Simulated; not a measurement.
Results of a calculation; reference values are marked as such.
Problem. Spin polarisation of the 5d9 shell in neutral platinum. Start: [Xe] 4f14 5d(up 4.5, down 4.5) 6s(up 0.5, down 0.5); electrons of 5d are moved from spin down to spin up, other shells keep equal spins. Level of theory: non-relativistic Kohn-Sham, BLYP, spin-polarised, spherical densities, point nucleus (a radial shooting solver on a logarithmic mesh with Libxc functionals). Estimate the energy gained and the exchange splitting at a moment of 1 Bohr magnetons.

Solution. At moment 1 the spin-polarisation energy is -0.137 eV and the 5d exchange splitting 0.549 eV, that is 0.549 eV per Bohr magneton; E = -I m^2/4 would give I = 0.550 eV.

Time and hardware: two timed runs behind this took 0.25 s of wall time each, on one thread (processor not recorded).
